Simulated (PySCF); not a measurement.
**Where the electron goes**

CH4AsBF2.
Cartesian coordinates in Å at the PBE0-D3(BJ)/def2-SVP level; atoms count from 1:
```xyz
9
CH4AsBF2 angstrom
F     -1.119    0.951    1.710
B     -0.984    0.857    0.396
F     -1.207    1.966   -0.291
C     -0.542   -0.454   -0.297
As     1.452   -0.460   -0.399
H     -0.898   -0.534   -1.334
H     -0.825   -1.358    0.257
H      1.579    0.973   -0.910
H      1.676   -0.019    1.046
```

Theory: TDDFT wB97X-D/def2-SVPD, vertical, gas phase, core orbitals frozen in the response in PySCF. Relativistic effects, spin–orbit coupling among them, are left out although an element past zinc is present.

Frontier orbitals with the atoms that hold most of them (Löwdin shares over 4%, at most four atoms; ? is withheld):

| orbital | ε (eV) | atoms |
| --- | --- | --- |
| LUMO+2 | 2.18 | As5 61%, H8 14%, H9 13%, C4 6% |
| LUMO+1 | 1.73 | As5 38%, B2 23%, C4 9%, H9 7% |
| LUMO | 1.30 | ? |
| HOMO | -9.45 | As5 61%, C4 15%, H9 8%, H8 7% |
| HOMO-1 | -11.81 | ? |
| HOMO-2 | -12.04 | As5 38%, H8 21%, H9 20%, C4 12% |
| HOMO-3 | -12.91 | C4 32%, B2 17%, F3 17%, F1 16% |

(1) Which atoms hold the LUMO, and with what shares?

(2) Give the leading atoms of the HOMO-1.

(3) The HOMO–LUMO gap is 10.75 eV. Where does the response calculation put the lowest singlet, and from which orbitals?

(4) Give energy, strength and leading configuration of S1, S2 and S6, and follow the Löwdin shares of the leading atoms from the occupied to the empty orbital.

Answers

(1) As5 (bonded to C and 2 H) 34%; B2 (bonded to C and 2 F) 26%; C4 (bonded to As, B and 2 H) 14%; H8 (bonded to As) 6%.

(2) C4 (bonded to As, B and 2 H) 35%; As5 (bonded to C and 2 H) 33%; H9 (bonded to As) 9%; H8 (bonded to As) 8%. By element: carbon 35%, arsenic 33%, hydrogen 17% or more.

(3) S1 is at 6.37 eV (f = 0.145), 4.38 eV below the gap, made of HOMO→LUMO (91%). 

(4) 
- S1 (6.37 eV, f 0.145), HOMO→LUMO (91%): As5 61% → 34%, C4 15% → 14%, B2 at most 8% → 26%
- S2 (6.75 eV, f 0.174), HOMO→LUMO+1 (92%): As5 61% → 38%, C4 15% → 9%, B2 at most 8% → 23%
- S6 (8.55 eV, f 0.0001), HOMO-2→LUMO (80%): As5 38% → 34%, H8 21% → 6%, B2 at most 10% → 26%

The run took about 30 s of CPU time (one thread, shared machine).

One conformer stands for the species.
